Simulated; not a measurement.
Consider the cleavage of the Ga–Al bond: `[CH3][Al]([Cl])[GaH2]` + H–F → `[F][GaH2]` + `[CH3][AlH][Cl]`.

Calculated with an electronic-structure code (gas phase, PBE0-D4/def2-TZVP geometries, no zero-point term in ΔE). CBS: MP2 limit from def2 TZ/QZ plus the TZ coupled-cluster correction, frozen cores. This one scheme is used for every species. Functionals use def2-TZVPP. For Ga outer-core shells are correlated without core-valence functions, which leaves a few kJ/mol of doubt a bond. Scalar relativity is left out up to krypton.

Task: Is it downhill or uphill in electronic energy at CCSD(T)/CBS, and by how much? (Estimate.)

Result: Computed: Downhill: ΔE = -16.4 kcal/mol.

Task: What do these levels give: CAM-B3LYP-D4, r2SCAN, LC-ωPBE, MP2/def2-QZVPP, SCS-MP2/def2-QZVPP, HF/CBS(def2)? (Estimate.)

Result: The calculation gave: CAM-B3LYP-D4 -20.7, r2SCAN -19.4, LC-ωPBE -19.5, MP2/def2-QZVPP -18.5, SCS-MP2/def2-QZVPP -20.0, HF/CBS(def2) -23.9 kcal/mol.

Largest T1 diagnostic among the species: 0.014.

In def2-TZVPP, CCSD(T) changes the Hartree–Fock value by +5.5 kcal/mol (the triples alone add +0.4 kcal/mol) and MP2 changes it by +4.2 kcal/mol. At CCSD(T), def2-SVP lies −6.8 kcal/mol from the extrapolated value and def2-TZVPP −1.3 kcal/mol.

Wall times of runs on species here (2 to 9 atoms): CCSD(T)/def2-SVP single point (4 runs), 0.15 to 7.5 s each on 2 threads; PBE0-D4/def2-TZVP vibrational analysis (4 runs), 1.2 to 58 s each on 2 threads, plus one NVIDIA H100 GPU for one of the runs. The processor was AMD EPYC 7R13 (where recorded). Some hosts and some GPUs were shared, so the times are rough. The program was a development build.
